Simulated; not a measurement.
C3H9ClOSi (`CC(C)O[SiH2]Cl`). The species carries charge 0 and has multiplicity 1.

| atom | x (Å) | y (Å) | z (Å) |
| --- | --- | --- | --- |
| C1 | -1.179 | 0.584 | 1.266 |
| C2 | -0.455 | -0.047 | 0.098 |
| C3 | -0.578 | -1.555 | 0.076 |
| O4 | 0.928 | 0.305 | 0.191 |
| Si5 | 1.792 | 0.944 | -1.026 |
| Cl6 | 2.050 | -0.400 | -2.567 |
| H7 | -1.072 | 1.670 | 1.247 |
| H8 | -2.243 | 0.340 | 1.234 |
| H9 | -0.765 | 0.214 | 2.206 |
| H10 | -0.867 | 0.359 | -0.838 |
| H11 | -1.627 | -1.851 | 0.007 |
| H12 | -0.158 | -1.977 | 0.992 |
| H13 | -0.042 | -1.975 | -0.775 |
| H14 | 3.121 | 1.281 | -0.483 |
| H15 | 1.095 | 2.107 | -1.627 |

Task: Give the diagnostics of a CCSD(T)/def2-TZVPP run (frozen core, the Gaussian-basis code of the program). (Best estimate.)

Result: the program gave: T1 = 0.0102, largest single amplitude 0.012, largest double 0.011, (T) share of the correlation energy 3.7 %, 9 CCSD cycles. The RHF solution is stable towards an unrestricted one. T1 lies under the customary mark of 0.02 for closed shells.
